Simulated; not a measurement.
Which method gave which barrier?

Saddle point of CH₅AlCl₂O, closed shell (AlHCl₂ ([Cl][AlH][Cl]) + CH₄O ([CH3][OH]) → CH₃AlCl₂O ([CH3][O][Al]([Cl])[Cl]) + H₂; bonds formed: H2–H5; dative contacts that become bonds: Al1–O6; bonds broken: Al1–H2, H5–O6), PBE0-D4/def2-TZVP structure:

Al1  (-1.371, 0.382, -0.188)
H2  (-1.572, -1.105, 0.716)
Cl3  (-1.368, 0.018, -2.249)
Cl4  (-2.516, 1.943, 0.583)
H5  (-0.564, -0.846, 0.817)
O6  (0.233, 0.085, 0.577)
C7  (1.534, -0.092, 0.036)
H8  (1.954, 0.887, -0.201)
H9  (2.165, -0.575, 0.783)
H10  (1.506, -0.697, -0.873)
(Å)

Basis: def2-TZVPP, with def2-QZVPP for the basis limit; cores frozen in the correlated methods. Extrapolation: Hartree–Fock as exp(−7.88 √X), correlation as X^−2.97. Four methods, as single points on the PBE0-D4 structures, gave these electronic barriers from the start structure: 69.5, 76.4, 107.5, 140.0 kJ/mol.

(1) The methods were, in alphabetical order, BHLYP-D4, HF, PBE-D4, r2SCAN-D4. Which gave which? (Judge from chemistry; the calculation decides.)

No T1 diagnostic of these runs exceeds 0.011.

## Answers

(1) By the calculation: PBE-D4 69.5; r2SCAN-D4 76.4; BHLYP-D4 107.5; HF 140.0 kJ/mol. For comparison, CCSD(T) at an estimated basis limit (MP2 extrapolated from triple and quadruple zeta, plus CCSD(T) − MP2 in triple zeta) gives 97.9 kJ/mol.

The step is the kind of ligand exchange by which a precursor binds to a hydroxyl group, or is hydrolysed, in atomic layer deposition of oxides.

Labels in which every atom is bracketed show which atoms are joined, not bond orders.

For scale, one of the runs: CCSD(T)/def2-TZVPP, 258 basis functions, launched by `dft run in.yaml --threads 8 --pin off --events-out ev --progress --plain --max-ram 19148MiB`. Hardware: 8 CPU threads of an Arm Neoverse V1, shared host. Wall time 110 s; peak host memory 5.6 GiB.
